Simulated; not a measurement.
Results of a calculation; reference values are marked as such.
The vanadium ion V+, configuration [Ar] 3d4. Code: a radial shooting solver on a logarithmic mesh with Libxc functionals. Model: non-relativistic Kohn-Sham, exchange-only B88, spin-polarised, spherical densities, point nucleus; open shells are filled with parallel spins first.

Local quantities along the radius. ELF = 1/(1 + alpha^2) is the electron localisation function; alpha = (tau - tau_W)/tau_unif compares the Pauli kinetic energy density with that of the uniform gas (summed over spins).

r (bohr)	ELF	alpha
0.002887	1.000	0.01402
0.003308	1.000	0.01439
0.00379	1.000	0.01483
0.004377	1.000	0.01538
0.005014	1.000	0.01600
0.005745	1.000	0.01674
0.006581	1.000	0.01763
0.007601	1.000	0.01879
0.008708	1.000	0.02013
0.009977	1.000	0.02179
0.01152	0.999	0.02401
0.0132	0.999	0.02667
0.01512	0.999	0.03010
0.01747	0.999	0.03487
0.02001	0.998	0.04093
0.02293	0.998	0.04918
0.02627	0.996	0.06068
0.03033	0.994	0.07830
0.03475	0.989	0.1031
0.03982	0.981	0.1407
0.04598	0.960	0.2037
0.05268	0.918	0.2998
0.06036	0.829	0.4537
0.0697	0.665	0.7098
0.07986	0.475	1.050
0.09149	0.331	1.421
0.1048	0.270	1.643
0.1211	0.295	1.546
0.1387	0.400	1.224
0.1589	0.558	0.8899
0.1835	0.710	0.6396
0.2102	0.797	0.5041
0.2409	0.836	0.4435
0.2782	0.830	0.4534
0.3187	0.758	0.5655
0.3651	0.559	0.8874
0.4183	0.283	1.593
0.4831	0.146	2.421
0.5535	0.179	2.140
0.6341	0.384	1.267
0.7323	0.657	0.7230
0.839	0.780	0.5317
0.9613	0.810	0.4843
1.11	0.787	0.5196
1.272	0.720	0.6243
1.457	0.601	0.8151
1.669	0.445	1.117
1.928	0.290	1.565
2.209	0.189	2.070
2.531	0.128	2.615
2.923	0.085	3.283
3.348	0.054	4.167
3.836	0.031	5.585
4.43	0.014	8.260
5.076	0.006	13.08
5.815	0.002	22.91
6.662	0.000	45.03
7.694	0.000	106.5
8.815	0.000	281.1

On this mesh the ELF has minima near r = 0.10, 0.48 bohr, which separate the shells, and maxima near 0.24 (0.84), 0.96 (0.81).

The calculation behind this needed 0.13 s on one thread (processor not recorded).
